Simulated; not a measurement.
Reaction (formal exchange of groups at the Si–N bond): `C/C=C/[SiH2]N` + CH₄ → `C/C=C/[SiH2]C` + NH₃

Isolated molecules relaxed with PBE0-D4/def2-TZVP; ΔE leaves out vibrations. CCSD(T)/CBS is the MP2 limit (def2-TZVPP, def2-QZVPP) plus CCSD(T) − MP2 in def2-TZVPP, frozen cores. This one scheme is used for every species. Double bonds are as drawn, so ΔE can hold a change between cis and trans. Each species was taken in one conformer, which may not be the lowest.

```csv
level,ΔE (kJ/mol)
MP2/def2-SVP,56.3
CCSD(T)/def2-TZVPP,54.6
```

(1) What does CCSD(T)/CBS give? (An estimate is asked.)

Largest T1 diagnostic among the species: 0.011.

Results:

(1) The calculation gave: +54.9 kJ/mol. The listed levels differ from it by 1.4, -0.3 kJ/mol.

From BLYP to BHLYP (50 % exact exchange), in def2-TZVPP and without D4, ΔE moves by +5.1 kJ/mol. In def2-TZVPP, CCSD(T) changes the Hartree–Fock value by −11.2 kJ/mol (the triples alone add −1.3 kJ/mol) and MP2 changes it by −8.9 kJ/mol. Leaving LDA and LC-ωPBE aside and taking each functional with its dispersion term where it has one, the values, not all of them listed here, spread over 12.2 kJ/mol, from revPBE-D4 to BHLYP-D4.

CCSD(T)/CBS has its own doubt, a few kJ/mol and more with outer-core shells, so smaller differences from it don't rank the levels.

Wall-clock times of runs on species here (4 to 15 atoms): revPBE-D4/def2-TZVPP single point (4 runs), 0.25 to 2.8 s each; CCSD(T)/def2-TZVPP single point (4 runs), 0.55 s to 11 min each. They ran on 2 to 4 threads of various AMD EPYC, Arm Neoverse and Intel Xeon processors (where recorded). Some hosts were shared, and the program was a development build.
